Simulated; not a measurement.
CH$_{6}$Al$_{2}$Si. Charge 0, multiplicity 1. The bonds changed during the relaxation, so this is another structure than the one it started from.

Z-matrix (Å, degrees):
```
Al
C 1 2.114
Al 1 2.576 2 45.5
Si 1 2.321 2 50.0 3 122.5
H 1 1.810 2 85.6 3 12.2
H 1 1.579 2 137.2 3 -97.2
H 2 1.089 1 136.9 3 124.0
H 3 1.572 1 151.9 2 -150.7
H 4 1.488 1 116.0 2 100.1
H 4 1.489 1 132.5 2 -101.9
```

Question: What are the harmonic wavenumbers in cm⁻¹ at PBE0-D4/def2-TZVP (finite differences of forces, unscaled)? (An estimate is asked.)

Answer: The calculation gave: 140, 330, 353, 361, 420, 436, 455, 471, 498, 581, 617, 672, 728, 747, 826, 913, 960, 1249, 1509, 1940, 1981, 2189, 2208, 3145.

Question: Is this a minimum?

Answer: Yes, all 24 modes are real.

Question: Give the ideal-gas thermochemistry at 298.15 K and 1 bar (rigid rotor, harmonic oscillator; point group C1, symmetry number 1).

Answer: Zero-point energy 141.9 kJ/mol; H(298) − E = 162.0 kJ/mol; entropy 330.5 J/(mol·K), of which translation 166.3, rotation 111.9, vibration 52.3; G(298) − E = 63.5 kJ/mol.

Wall times of runs on this molecule (10 atoms): PBE0-D4/def2-TZVP relaxation, 47 s; PBE0-D4/def2-TZVP vibrational analysis, 3.6 min. They ran on 2 threads of Arm Neoverse V1. The hosts were shared, so the times are rough. The program was a development build.
